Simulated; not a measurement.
Cost and result for the atomization energy of C$_{2}$H$_{7}$ClO$_{2}$Si$_{2}$, SMILES `C=C[Si@H](O)[Si@@H](O)Cl` (14 atoms, 13 bonds).

Cartesian coordinates in Å:
```
C -1.319 -1.926 -0.537
C -1.564 -0.665 -0.881
Si -0.621 0.787 -0.221
O -0.286 1.769 -1.509
Si 1.374 0.107 0.816
O 2.225 1.494 1.054
Cl 0.961 -0.812 2.627
H -1.910 -2.753 -0.920
H -0.524 -2.196 0.153
H -2.380 -0.468 -1.576
H -1.426 1.528 0.794
H 0.166 2.593 -1.318
H 2.200 -0.889 0.080
H 3.103 1.432 1.438
```

Charge 0, multiplicity 1. All single points use the PBE0-D4/def2-TZVP geometry. It is one conformer, not always the lowest. Program: an electronic-structure code. All runs use 2 threads of an AMD EPYC 7R13 on a shared host and a share of an NVIDIA H100 80 GB. Times are those of one run each, without the atoms' runs, and a repeat can differ threefold. Electronic energies, without spin–orbit coupling; frozen cores. CCSD(T)/CBS adds CCSD(T) − MP2 in def2-TZVPP to the MP2 limit, and its time is that of the two runs behind it. T1 = 0.012. B3LYP takes the VWN-RPA correlation (the form of Gaussian; ORCA's B3LYP/G).

CCSD(T)/CBS is a level of theory with its own doubt, some kJ/mol a heavy atom from the limit and from the frozen cores, so smaller differences don't rank the functionals.

```json
{"level": "PBE0-D4/def2-TZVPP", "functions": "348", "wall time": "1.9 s"}
{"level": "PBE-D4/def2-TZVPP (with forces)", "functions": "348", "wall time": "2.2 s"}
{"level": "r2SCAN-D4/def2-TZVPP (with forces)", "functions": "348", "wall time": "2.4 s"}
{"level": "B3LYP-D4/def2-TZVPP (with forces)", "functions": "348", "wall time": "2.5 s"}
{"level": "ωB97X-V/def2-TZVPP", "functions": "348", "wall time": "2.6 s"}
{"level": "B2PLYP/def2-TZVPP", "functions": "348", "wall time": "2.9 s"}
{"level": "ωB97M-V/def2-TZVPP (with forces)", "functions": "348", "wall time": "3.6 s"}
{"level": "MP2/def2-QZVPP", "functions": "648", "wall time": "3.9 s"}
{"level": "CCSD(T)/def2-TZVPP", "functions": "348", "wall time": "8 s"}
{"level": "CCSD(T)/CBS(def2)", "functions": "–", "wall time": "12 s"}
```

Problem. What atomization energy does each give, and how far from CCSD(T)/CBS? (Estimate.)

Solution. Computed: 
| level | atomization (kJ/mol) | difference from CCSD(T)/CBS | per bond |
| --- | --- | --- | --- |
| PBE0-D4/def2-TZVPP | 5327.0 | -33.2 | -2.6 |
| PBE-D4/def2-TZVPP (with forces) | 5420.6 | 60.4 | 4.6 |
| r2SCAN-D4/def2-TZVPP (with forces) | 5357.9 | -2.3 | -0.2 |
| B3LYP-D4/def2-TZVPP (with forces) | 5324.0 | -36.2 | -2.8 |
| ωB97X-V/def2-TZVPP | 5360.2 | 0.0 | 0.0 |
| B2PLYP/def2-TZVPP | 5271.8 | -88.4 | -6.8 |
| ωB97M-V/def2-TZVPP (with forces) | 5358.5 | -1.7 | -0.1 |
| MP2/def2-QZVPP | 5407.7 | 47.5 | 3.7 |
| CCSD(T)/def2-TZVPP | 5201.2 | -159.0 | -12.2 |
| CCSD(T)/CBS(def2) | 5360.2 | 0.0 | 0.0 |

From PBE to PBE0 (25 % exact exchange), in def2-TZVPP and without D4, the atomization energy moves by −88.3 kJ/mol: exact exchange takes away binding that semilocal exchange gives to molecules. The D4 term adds +63.6 kJ/mol with B3LYP and +34.2 kJ/mol with PBE0; it sums over pairs of atoms, weighted by their polarisabilities, and B3LYP, whose exchange is more repulsive, gets the larger term. In def2-TZVPP, CCSD(T) changes the Hartree–Fock value by +1304.2 kJ/mol (the triples alone add +84.0 kJ/mol) and MP2 changes it by +1416.0 kJ/mol; breaking electron pairs costs correlation energy, which Hartree–Fock lacks.
